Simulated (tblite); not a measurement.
Species: C5H14FNSi2.
Cartesian coordinates in Å at the GFN2-xTB level; atoms count from 1:
```
atom  x, y, z in Å
C1     2.8650    0.7728    0.3165
Si2    1.5703   -0.5966    0.1379
F3     2.1516   -1.6822   -0.9130
N4     0.1379   -0.0148   -0.6024
C5    -0.6084   -0.8422   -1.5425
Si6   -1.9586   -1.9596   -0.7822
C7    -0.6342    1.0610   -0.0817
C8    -1.4854    0.8982    1.1503
C9    -0.2704    1.7769    1.1783
H10    3.7609    0.5088   -0.2369
H11    3.1565    0.9111    1.3530
H12    2.5114    1.7284   -0.0576
H13    1.4122   -1.4115    1.3466
H14    0.1114   -1.4687   -2.0678
H15   -1.0508   -0.1780   -2.2943
H16   -3.1025   -1.1609   -0.3354
H17   -1.3938   -2.6961    0.3493
H18   -2.3992   -2.8835   -1.8291
H19   -1.0622    1.6694   -0.8769
H20   -2.4623    1.3558    1.1721
H21   -1.4250   -0.0427    1.6743
H22    0.5793    1.4339    1.7445
H23   -0.4086    2.8477    1.2071
```

Calculated harmonic vibrations of the isolated species, GFN2-xTB (tblite), most abundant isotopes, no scaling. Errors from tens to a few hundred cm⁻¹ against measured bands are possible. Modes of hydrogen on silicon can be 10 to 20 % off. One conformer, not necessarily the lowest.

Harmonic wavenumbers (cm⁻¹): 39.7, 49.6, 59.2, 94.1, 110.4, 146.8, 157.3, 190.4, 213.5, 238.7, 262.5, 324.6, 447.8, 452.5, 501.8, 535.4, 647.8, 666.5, 691.6, 723.9, 759.1, 767.1, 781.0, 792.8, 799.6, 804.2, 804.7, 848.0, 849.1, 857.7, 940.2, 976.2, 1036.1, 1059.7, 1084.3, 1099.2, 1149.0, 1155.6, 1163.6, 1253.7, 1285.1, 1336.3, 1376.4, 1383.9, 1428.4, 1471.4, 1478.7, 1487.0, 1494.1, 2216.7, 2254.0, 2263.2, 2267.8, 2900.1, 2964.3, 2997.1, 3044.5, 3049.1, 3050.1, 3083.6, 3089.3, 3106.2, 3126.4.

A = 1361, B = 970.8, C = 634.5 MHz; mass 163.065 u (most abundant isotopes); point group C1, symmetry number 1.

Question: Zero-point energy?

Answer: ½Σν̃ = 38844 cm⁻¹ = 464.68 kJ/mol.

Question: Entropy at 200 K, 1 bar (ideal gas, RRHO, classical rotation)?

Answer: Translation 164.09, rotation 121.92, vibration 121.38: S = 407.4 J/(mol K).

Question: And Cp and H(200 K) − H(0)?

Answer: Cp = 151.45 J/(mol K), of which vibrations give 118.19 (their classical limit is 63 R = 523.8); H(200 K) − H(0) = 19.32 kJ/mol without the zero-point energy, 12.67 from vibrations.

Question: Which modes carry the vibrational entropy at 200 K?

Answer: 39.7 cm⁻¹: 18.76; 49.6 cm⁻¹: 16.93; 59.2 cm⁻¹: 15.47; 94.1 cm⁻¹: 11.72; 110.4 cm⁻¹: 10.45; 146.8 cm⁻¹: 8.24 J/(mol K); the other 57 give 39.82 together.

Question: Blend soft modes into free rotors: weight 1/[1 + (100 cm⁻¹/ν̃)⁴] for the oscillator and the rest for a rotor with moment μB/(μ + B), μ = h/(8π²ν), B = 10⁻⁴⁴ kg m². What vibrational entropy results?

Answer: 110.25 J/(mol K) in place of 121.38, which changes −T·S at 200 K by +2.23 kJ/mol.

Question: How do the functions run with temperature in this model?

Answer: 
```
 T (K)  S (J/(mol K))  Cp (J/(mol K))  H − H(0) (kJ/mol)  G − H(0) (kJ/mol)  ln q(vib)
    50          263.7            69.4               2.43             -10.75       1.00
   100          322.2           100.9               6.74             -25.47       3.01
298.15          478.1           206.4              36.87            -105.66      10.63
373.15          528.7           245.9              53.86            -143.43      13.34
   500          608.8           301.6              88.74            -215.65      17.81
   750          746.6           377.4             174.37            -385.59      26.15
  1000          862.4           426.4             275.25            -587.11      33.78
```

q(vib) and H(0) count from the zero-point level.

Hindered rotation and anharmonicity are outside this model. Other conformers, if any are populated, would add a mixing term that is left out. The structure is chiral; the term R ln 2 for an equal mix with its mirror image is left out.

Time and hardware: the GFN2-xTB harmonic vibrations run behind this (23 atoms in its input) needed 2.1 s of wall time on one thread of Arm Neoverse N1, with a peak memory of 0.19 GiB. The host was shared with other jobs.
